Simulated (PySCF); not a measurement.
C₃H₅, doublet (typed; the unrestricted solution is spin-contaminated), at a GFN2-xTB geometry.

The PySCF input:
```python
from pyscf import gto, scf, cc

mol = gto.M(
    atom='''
C     1.325170    0.179964   -0.009489
C     0.060959    0.441362   -0.016029
H     2.256522    0.693605   -0.030098
H    -0.311249    1.475660   -0.052421
C    -1.045896   -0.572802    0.022998
H    -0.642507   -1.580553    0.058364
H    -1.670082   -0.408215    0.900581
H    -1.674084   -0.471648   -0.861307
''',
    basis='cc-pvdz',
    charge=0,
    spin=1,
    verbose=4,
    max_memory=1800,
)

mf = scf.UHF(mol)
mf.kernel()

mycc = cc.CCSD(mf, frozen=3)
mycc.kernel()
print('E(CCSD) = %.10f' % mycc.e_tot)
```

Problem. Predict the coupled-cluster correlation energy (without the perturbative part) from PySCF with CCSD/cc-pVDZ.

Solution. -0.4219 Eh

Problem. What MP2 correlation energy does CCSD/cc-pVDZ give?

Solution. -0.3732 Eh

Problem. What SCF-reference dipole moment does CCSD/cc-pVDZ give?

Solution. 0.58 D

Problem. What number of basis functions does CCSD/cc-pVDZ give?

Solution. 67

Problem. What is the computed SCF-reference HOMO energy (CCSD/cc-pVDZ)?

Solution. -10.07 eV

Problem. Predict the total energy from CCSD/cc-pVDZ.

Solution. -116.8595 Eh

These values belong to the state on which the SCF converged, which isn't shown to be the lowest.
